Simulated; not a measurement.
Values are calculated unless marked as measured or tabulated.
Np II, configuration [Rn] 5f4 6d1 7s1.

Code: a radial shooting solver on a logarithmic mesh with Libxc functionals. Model: scalar-relativistic Kohn-Sham, r2SCAN, spin-polarised, spherical densities, finite nucleus; open shells are filled with parallel spins first (spin-orbit coupling, left out, can overturn this in heavy ions); meta-GGA in the generalised Kohn-Sham scheme; Fermi nuclear charge, rms radius 5.7436 fm.

Energy parts (hartree):
part                       energy
total                 -28751.5830
kinetic                33922.7769
electron-nucleus      -72854.6752
Hartree                10661.6424
exchange-correlation    -481.3270

Orbitals (lengths in bohr, moments of r in powers of bohr; r(max) is where P^2 peaks):
orbital  occ.  eigenvalue (hartree)    r(max)
1s up       1             -4379.201  0.007970
1s down     1             -4379.201  0.007970
2s up       1             -823.8063   0.04750
2s down     1             -823.8057   0.04750
2p up       3             -682.2029   0.04070
2p down     3             -682.2023   0.04070
3s up       1             -209.5079    0.1345
3s down     1             -209.4878    0.1344
3p up       3             -170.1608    0.1375
3p down     3             -170.1400    0.1374
3d up       5             -136.4093    0.1126
3d down     5             -136.3932    0.1126
4s up       1             -54.25356    0.2993
4s down     1             -54.24305    0.2994
4p up       3             -41.35755    0.3202
4p down     3             -41.35033    0.3202
4d up       5             -28.47869    0.3233
4d down     5             -28.46991    0.3233
4f up       7             -14.92621    0.2810
4f down     7             -14.90858    0.2811
5s up       1             -12.37637    0.6224
5s down     1             -12.31532    0.6212
5p up       3              -8.39164    0.6910
5p down     3              -8.30560    0.6893
5d up       5              -4.18403    0.7791
5d down     5              -4.07354    0.7768
6s up       1              -2.13760     1.321
6s down     1              -2.03273     1.327
6p up       3              -1.16588     1.575
6p down     3              -1.07820     1.582
5f up       4              -0.41468     1.018
7s up       1              -0.37235     3.268
6d up       1              -0.31188     2.285
5f down     0              -0.29063     1.014

The highest occupied level is 6d up at -8.487 eV. Summed over all electrons, <r^2> = 77.81 bohr^2, which gives a Langevin (diamagnetic) susceptibility term of -61.6 x 10^-6 cm^3/mol. The spin density at the nucleus is 198.4 e/bohr^3 (1s 1.1, 2s -0.9, 3s -13.8, 4s 18.8, 5s -63.2, 6s 46.4, 7s 209.9).

Run time: the calculation behind this took 0.32 s of wall time on one thread (processor not recorded).
